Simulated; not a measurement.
Reactions of C₂H₈SSi (`CCS[SiH3]`).

Gas-phase electronic energies from the program, PBE0-D4/def2-TZVP geometries. CBS: MP2 limit from def2 TZ/QZ plus the TZ coupled-cluster correction, frozen cores. This one scheme is used for every species. Functionals use def2-TZVPP. B3LYP here is the variant with VWN-RPA as its local correlation; programs differ in this. For Br, Ge, Se outer-core shells are correlated without core-valence functions, which leaves a few kJ/mol of doubt a bond. Scalar relativity is left out up to krypton. Each species was taken in one conformer, which may not be the lowest.

| reaction | CCSD(T)/CBS(def2) (kJ/mol) |
| --- | --- |
| `CCS[SiH3]` + `FB[SeH]` → `FB([SiH3])[SeH]` + `CCS` | 74 |
| `CCS[SiH3]` + `CN[SiH](F)Br` → `F[SiH](Br)N[SiH3]` + `CCSC` | -33 |
| `CCS[SiH3]` + `N=C(O)O` → `CN=C(O)O` + `CS[SiH3]` | ? |
| `CCS[SiH3]` + `C=C=C(O)Cl` → `C=C=C(Cl)O[SiH3]` + `CCS` | -29 |
| `CCS[SiH3]` + `C[B](Cl)[GeH3]` → `CCS[SiH2]Cl` + `C[BH][GeH3]` | 0 |

(1) Fill in the missing values. (An estimate is asked.)

Largest T1 diagnostic: 0.013, for `N=C(O)O`.

Answers

(1) Computed: `CCS[SiH3]` + `N=C(O)O` → `CN=C(O)O` + `CS[SiH3]`: +32.0 kJ/mol.

Wall-clock times of runs on species here (5 to 12 atoms): PBE0-D4/def2-TZVPP single point (15 runs), 1.2 to 7.5 s each; PBE0-D4/def2-TZVP vibrational analysis (10 runs), 39 s to 6.6 min each. They ran on 2 to 4 threads of various Arm Neoverse and Intel Xeon processors (where recorded). Some hosts were shared with other jobs. The program was a development build.
